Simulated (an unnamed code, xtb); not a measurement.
One start, two levels: H4O3Si2 (intended: SMILES O[SiH]1O[SiH2]O1), force-field geometry of the drawing.

```xyz
9

O     -0.2802     1.8267    -1.1672
Si     0.3589     0.2801    -0.7856
O      0.8012     0.1899     0.8695
Si    -0.4557    -0.9600     1.0828
O     -0.8986    -0.8672    -0.5735
H      0.4970     2.4376    -1.1097
H      1.4178    -0.1792    -1.6971
H      0.0789    -2.2868     1.4251
H     -1.5194    -0.4409     1.9557
```
Charge 0, spin multiplicity 1.

With GFN2-xTB as run in xtb 6.7.1 the first stationary point (minimum) lies 12.0 kcal/mol below the start; the intended bonds are there; point group Cs.

Problem. What does PBE0/def2-TZVP, restricted (unnamed code) give from the same start?

Solution. The same connectivity: the first stationary point (minimum) lies 8.49 kcal/mol below the start; the intended bonds are there; point group Cs.
Bond lengths (Å): O1–Si2 1.622, O1–H6 0.958, Si2–O3 1.667, Si2–O5 1.667, Si2–H7 1.476, O3–Si4 1.673, Si4–O5 1.673, Si4–H8 1.480, Si4–H9 1.480; angles (°): Si2–O1–H6 118.4, O1–Si2–O3 113.7, O1–Si2–O5 113.7, O1–Si2–H7 109.8, O3–Si2–O5 90.2, O3–Si2–H7 114.2, O5–Si2–H7 114.2, Si2–O3–Si4 90.0, O3–Si4–O5 89.8, O3–Si4–H8 113.3, O3–Si4–H9 113.9, O5–Si4–H8 113.3, O5–Si4–H9 113.9, H8–Si4–H9 111.1 (the first ones only). PBE0: Another start of this set ends 1.27 kcal/mol lower at this level (same bonds; that end against this one: another conformation, H–O–Si–O torsions 52° against 129°; Cs). Bonds are judged by distance (1.2 times the sum of covalent radii, 1.32 for bridging hydrogen, 1.5 where pieces are held stiffly; atoms across a flat four-ring of two O, N, S or halogen bridges, and doubly bridged s-block atoms, are not joined).
